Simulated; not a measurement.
C4H5FO2 (SMILES C=C(F)C(=O)OC), singlet, at a GFN2-xTB geometry. Base run: MP2/STO-3G.

Here is a job for the program.
Input:
```yaml
crystal:
  periodic: [false, false, false]
  atoms:
    - {symbol: C, position_ang: [-2.15014687, -0.55085453, -0.73440341]}
    - {symbol: C, position_ang: [-1.07404008, -0.49982847, 0.03576137]}
    - {symbol: F, position_ang: [-1.02793564, -1.13924091, 1.21755393]}
    - {symbol: C, position_ang: [0.16204153, 0.25253455, -0.32244262]}
    - {symbol: O, position_ang: [0.28142013, 0.87837169, -1.34564682]}
    - {symbol: O, position_ang: [1.09786179, 0.14632852, 0.61587585]}
    - {symbol: C, position_ang: [2.31646759, 0.83011244, 0.36603768]}
    - {symbol: H, position_ang: [-2.14763970, -0.02623542, -1.67173638]}
    - {symbol: H, position_ang: [-3.02673030, -1.10314185, -0.44715679]}
    - {symbol: H, position_ang: [2.94229270, 0.66177945, 1.23824123]}
    - {symbol: H, position_ang: [2.79381919, 0.43491816, -0.53299557]}
    - {symbol: H, position_ang: [2.12949060, 1.89646219, 0.22411180]}
basis:
  gaussian:
    orbitals: STO-3G
magnetization: {spin_polarized: false}
correlation: {method: mp2}
```

The base run was repeated with changes; each row names its change, and settings that it needs were set with it.

| change | ΔE vs base (eV) | SCF-reference <S^2> |
|---|---|---|
| base | 0.00 | 0.000 |
| charge = 2; multiplicity = 1 | … | 0.000 |
| charge = -1; multiplicity = 2 | 6.85 | 0.845 |
| charge = 1; multiplicity = 2 | 7.29 | 1.032 |
| charge = 0; multiplicity = 5 | 10.81 | 6.021 |
| reference = unrestricted | 1.03 | 0.546 |
| charge = 0; multiplicity = 3 | … | … |
| charge = 1; multiplicity = 4 | 10.64 | 3.774 |

**Question.** Some entries are withheld; supply them.

**Answer.** 
- charge = 2; multiplicity = 1, ΔE vs base (eV): 22.03
- charge = 0; multiplicity = 3, ΔE vs base (eV): 4.88
- charge = 0; multiplicity = 3, SCF-reference <S^2>: 2.238

All states are at the same geometry, so the differences are vertical. Another spin state of an ion may lie lower. Anions depend strongly on diffuse functions, and one that lies above the neutral species isn't bound at this level. A row whose <S^2> is well above S(S+1) is a mixture of spin states.
